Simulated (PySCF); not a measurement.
ClLi, singlet, at a GFN2-xTB geometry (such geometries of metal compounds can be far from the true shape).

PySCF was given this input:
```python
from pyscf import gto, scf, dft

mol = gto.Mole()
mol.atom = '''
    Li   -0.000000   -0.000000   -1.663114
    Cl    0.000000    0.000000    0.293491
'''
mol.basis = '6-311g**'
mol.charge = 0
mol.spin = 0
mol.verbose = 3
mol.build()

mf = dft.RKS(mol)
mf.xc = 'mn15'
mf.kernel()
```

Q: What does this run give for the HOMO energy, number of basis functions, dipole moment?

A: 
| Property | Value |
|---|---|
| HOMO energy | -8.08 eV |
| number of basis functions | 44 |
| dipole moment | 7.07 D |
